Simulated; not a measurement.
Computed with an electronic-structure code on PBE0-D4/def2-TZVP structures; ΔE is electronic, products minus reactants. CCSD(T)/CBS is the MP2 limit (def2-TZVPP, def2-QZVPP) plus CCSD(T) − MP2 in def2-TZVPP, frozen cores. This one scheme is used for every species. DFT in def2-TZVPP. B3LYP here is the variant with VWN-RPA as its local correlation; programs differ in this. Scalar relativity is left out up to krypton. Each species was taken in one conformer, which may not be the lowest.

Consider the formal exchange of groups at a C–C bond: `CC(=O)CC=O` + `[CH3][ZnH]` → `[CH3][Zn][CH2]C=O` + `CC=O`.

```
             level  ΔE (kJ/mol)  difference from CCSD(T)/CBS
            PBE-D4        -26.3                          1.4
         r2SCAN-D4        -24.6                          3.1
           ωB97M-V        -21.4                          6.3
            B2PLYP        -29.7                         -2.0
            r2SCAN        -25.5                          2.2
              PBE0        -27.1                          0.6
             B3LYP        -30.0                         -2.3
     HF/def2-TZVPP        -18.7                          9.0
    MP2/def2-TZVPP        -31.0                         -3.3
SCS-MP2/def2-TZVPP        -27.5                          0.2
   CCSD/def2-TZVPP        -23.9                          3.8
CCSD(T)/def2-TZVPP        -24.8                          2.9
     HF/def2-QZVPP        -19.3                          8.4
    MP2/def2-QZVPP        -32.9                         -5.2
SCS-MP2/def2-QZVPP        -29.1                         -1.4
    CCSD/CBS(def2)        -26.8                          0.9
       CCSD(T)/CBS        -27.7                            0
```

Largest T1 diagnostic among the species: 0.015.

In def2-TZVPP, CCSD(T) changes the Hartree–Fock value by −6.1 kJ/mol (the triples alone add −0.9 kJ/mol) and MP2 changes it by −12.3 kJ/mol. The D4 term adds +4.4 kJ/mol with B3LYP and +2.5 kJ/mol with PBE0; it sums over pairs of atoms, weighted by their polarisabilities, and B3LYP, whose exchange is more repulsive, gets the larger term.

CCSD(T)/CBS has its own doubt, a few kJ/mol, so smaller differences from it don't rank the levels.

Wall times of runs on species here (6 to 12 atoms): PBE-D4/def2-TZVPP single point (4 runs), 0.8 to 1.9 s each on 2 to 4 threads, plus one NVIDIA H100 GPU for one of the runs; B97M-V/def2-TZVPP single point (3 runs), 2.5 to 4.2 s each on 4 threads; PBE0-D4/def2-TZVP relaxation (4 runs), 3.7 to 37 s each on 2 to 4 threads, plus one NVIDIA H100 GPU for one of the runs; CCSD(T)/def2-TZVPP single point (2 runs), 8.5 to 67 s each on 4 threads. They ran on various AMD EPYC, Arm Neoverse and Intel Xeon processors. The hosts and some GPUs were shared, and the program was a development build.
